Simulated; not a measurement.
Computed with an electronic-structure code on PBE0-D4/def2-TZVP structures; ΔE is electronic, products minus reactants. CBS: MP2 limit from def2 TZ/QZ plus the TZ coupled-cluster correction, frozen cores. DFT in def2-TZVPP. B3LYP here is the variant with VWN-RPA as its local correlation; programs differ in this. One conformer a species, not always the lowest.

Consider the ligand exchange at the Al–C bond: `[AlH2][CH]1N[SiH2]1` + `OC[SiH](F)F` → `F[SiH](F)C[O][AlH2]` + `C1N[SiH2]1`.

`[AlH2][CH]1N[SiH2]1`:

Z-matrix (Å, degrees):
```
C
N 1 1.511
Si 1 1.862 2 60.4
Al 1 1.923 2 120.9 3 -102.5
H 1 1.095 2 115.8 3 98.1
H 2 1.012 1 113.5 3 -114.8
H 3 1.479 1 117.3 2 108.3
H 3 1.478 1 124.1 2 -97.8
H 4 1.590 1 117.8 2 -178.6
H 4 1.586 1 120.1 2 8.4
```

`OC[SiH](F)F`:

Z-matrix (Å, degrees):
```
C
Si 1 1.867
O 1 1.419 2 112.4
H 1 1.094 2 109.6 3 -118.6
H 1 1.101 2 109.8 3 125.3
F 2 1.594 1 106.5 3 -48.2
F 2 1.586 1 111.2 3 67.8
H 2 1.478 1 115.2 3 -168.7
H 3 0.961 1 108.8 2 54.8
```

`F[SiH](F)C[O][AlH2]`:

```xyz
11

F     2.854    0.472   -1.012
Si    1.426    0.931   -0.483
F     0.982    2.177   -1.359
C     0.201   -0.463   -0.675
O    -1.012   -0.052   -0.090
Al   -1.954   -0.635    1.192
H     1.560    1.386    0.917
H     0.601   -1.380   -0.218
H     0.048   -0.687   -1.739
H    -3.263    0.178    1.512
H    -1.442   -1.926    1.954
```

`C1N[SiH2]1`:

Cartesian coordinates in Å:
```
C -0.280 -0.472 0.766
N -0.918 0.502 -0.169
Si 0.777 0.382 -0.458
H -0.340 -0.186 1.813
H -0.485 -1.529 0.601
H -1.631 0.128 -0.778
H 1.291 -0.410 -1.600
H 1.586 1.586 -0.176
```

Task: Is it downhill or uphill in electronic energy at CCSD(T)/CBS, and by how much? (Estimate.)

Result: The calculation gave: Downhill: ΔE = -129.4 kJ/mol.

Task: What do these levels give: r2SCAN-D4, PBE0-D4, ωB97X-V, ωB97M-V, B2PLYP, PBE, r2SCAN, PBE0, B3LYP, SCS-MP2/def2-TZVPP, CCSD/def2-TZVPP, MP2/def2-QZVPP? (Best estimate.)

Result: the program gave: r2SCAN-D4 -128.8, PBE0-D4 -123.5, ωB97X-V -133.9, ωB97M-V -131.7, B2PLYP -137.5, PBE -120.7, r2SCAN -128.9, PBE0 -124.3, B3LYP -138.0, SCS-MP2/def2-TZVPP -136.7, CCSD/def2-TZVPP -135.1, MP2/def2-QZVPP -132.3 kJ/mol.

Largest T1 diagnostic among the species: 0.013.

From PBE to PBE0 (25 % exact exchange), in def2-TZVPP and without D4, ΔE moves by −3.7 kJ/mol. In def2-TZVPP, CCSD(T) changes the Hartree–Fock value by +19.2 kJ/mol (the triples alone add +3.9 kJ/mol) and MP2 changes it by +17.4 kJ/mol.

Wall-clock times of runs on species here (8 to 11 atoms): PBE0-D4/def2-TZVPP single point (4 runs), 1.6 to 3.9 s each on 2 to 4 threads; wB97X-V/def2-TZVPP single point (4 runs), 4.6 to 10 s each on 2 to 4 threads; B97M-V/def2-TZVPP single point (2 runs), 8 to 14 s each on 2 threads; MP2/def2-QZVPP single point (4 runs), 11 to 27 s each on 2 to 4 threads; PBE0-D4/def2-TZVP relaxation (4 runs), 19 to 81 s each on 2 to 4 threads; PBE0-D4/def2-TZVP vibrational analysis (2 runs), 72 s to 2.9 min each on 2 threads. They ran on Arm Neoverse V1 or Arm Neoverse V2. The hosts were shared, and the program was a development build.
